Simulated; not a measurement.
Consider the cleavage of the Ge–Si bond: `BO[SiH2][GeH3]` + `CSS` → `CS[S][GeH3]` + `BO[SiH3]`.

Isolated molecules relaxed with PBE0-D4/def2-TZVP; ΔE leaves out vibrations. CCSD(T)/CBS adds triple-zeta CCSD(T) − MP2 to the extrapolated MP2 energy (def2 sets, frozen cores). DFT in def2-TZVPP. B3LYP here is the variant with VWN-RPA as its local correlation; programs differ in this. For Ge outer-core shells are correlated without core-valence functions, which leaves a few kJ/mol of doubt a bond. Scalar relativity is left out up to krypton. Each species was taken in one conformer, which may not be the lowest.

| level | ΔE (kJ/mol) | difference from CCSD(T)/CBS |
| --- | --- | --- |
| PBE-D4 | -26.5 | 8.6 |
| r2SCAN-D4 | -31.5 | 3.6 |
| PBE0-D4 | -29.1 | 6.0 |
| B3LYP-D4 | -34.8 | 0.3 |
| ωB97X-V | -33.0 | 2.1 |
| ωB97M-V | -34.2 | 0.9 |
| B2PLYP | -37.1 | -2.0 |
| PBE | -25.2 | 9.9 |
| r2SCAN | -31.2 | 3.9 |
| PBE0 | -27.9 | 7.2 |
| B3LYP | -32.5 | 2.6 |
| HF/def2-TZVPP | -45.3 | -10.2 |
| MP2/def2-TZVPP | -43.5 | -8.4 |
| SCS-MP2/def2-TZVPP | -43.7 | -8.6 |
| CCSD/def2-TZVPP | -34.3 | 0.8 |
| CCSD(T)/def2-TZVPP | -35.1 | 0.0 |
| HF/def2-QZVPP | -45.4 | -10.3 |
| MP2/def2-QZVPP | -43.5 | -8.4 |
| SCS-MP2/def2-QZVPP | -43.9 | -8.8 |
| HF/CBS(def2) | -45.4 | -10.3 |
| MP2/CBS(def2) | -43.4 | -8.3 |
| CCSD/CBS(def2) | -34.3 | 0.8 |
| CCSD(T)/CBS | -35.1 | 0 |

Largest T1 diagnostic among the species: 0.013.

CCSD(T)/CBS has its own doubt, a few kJ/mol and more with outer-core shells, so smaller differences from it don't rank the levels.

Wall times of runs on species here (7 to 11 atoms): PBE-D4/def2-TZVPP single point (4 runs), 0.95 to 2.8 s each; r2SCAN-D4/def2-TZVPP single point (4 runs), 1.8 to 6 s each; MP2/def2-QZVPP single point (4 runs), 4.2 to 26 s each; CCSD(T)/def2-TZVPP single point (4 runs), 11 s to 3.2 min each. They ran on 2 to 4 threads of Arm Neoverse V1 or Arm Neoverse V2 (where recorded). Some hosts were shared, so the times are rough. The program was a development build.
